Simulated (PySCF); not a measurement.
# A survey of ¹⁷O NMR shifts

[PySCF 2.14.0 with density-fitted response routines: geometry: GFN2-xTB; NMR shieldings at PBE0/pcSseg-1/GIAO; isolated molecule; one computed conformer; non-relativistic Hamiltonian; equivalent nuclei averaged]

Shieldings were converted by a linear fit to measured shifts: ¹⁷O: δ = 266.70 − 0.911σ (rms 10.7 ppm, 155 shifts, 12.2 ppm with the 3 outliers that the fit left out vs liquid water, solution or neat liquid). A few per cent of atoms miss by over 2 rms, more outside the fitted compound classes.

Q: Give the ¹⁷O shifts of `Cc1nnc(C(C)(C)C)o1`, `[SiH3]O[SiH2][SiH2]CCl`, `C[Si]1(C)CO[SiH2]O1`, `CO[SiH2]O/C=C/[SiH3]`.

A: 
```
                                         compound                                       environment  δ (ppm)
                               Cc1nnc(C(C)(C)C)o1                              aromatic ring oxygen    257.5
                           [SiH3]O[SiH2][SiH2]CCl                             oxygen bonded to 2 Si    -47.9
[CH3:1][Si:2]1([CH3:3])[CH2:4][O:5][SiH2:6][O:7]1   O7: oxygen bonded to 2 Si, in a 5-membered ring     29.3
[CH3:1][Si:2]1([CH3:3])[CH2:4][O:5][SiH2:6][O:7]1  O5: oxygen bonded to C, Si, in a 5-membered ring    -25.4
 [CH3:1][O:2][SiH2:3][O:4]/[CH:5]=[CH:6]/[SiH3:7]                        O4: oxygen bonded to C, Si     95.4
 [CH3:1][O:2][SiH2:3][O:4]/[CH:5]=[CH:6]/[SiH3:7]                        O2: oxygen bonded to C, Si    -18.9
```

Q: Match the shifts 233.9, 37.0, -19.9 ppm to `[SiH3]O[C@@H]1C[C@@]12C[C@H]2S[SiH3]`, `c1coc([C@@H]2CC[SiH2]2)c1`, `COc1ccnn1C(C)C`.

A: 233.9: c1coc([C@@H]2CC[SiH2]2)c1 (aromatic ring oxygen); 37.0: COc1ccnn1C(C)C (ether oxygen); -19.9: [SiH3]O[C@@H]1C[C@@]12C[C@H]2S[SiH3] (oxygen bonded to C, Si).

Run times: 7 timed runs behind this (PBE0/pcSseg-1 NMR shielding; inputs of 15 to 22 atoms) needed 36 s to 2.4 min of wall time each (median 68 s), on one thread of various Arm Neoverse and Intel Xeon processors (where recorded). Some hosts were shared, so the times are rough.
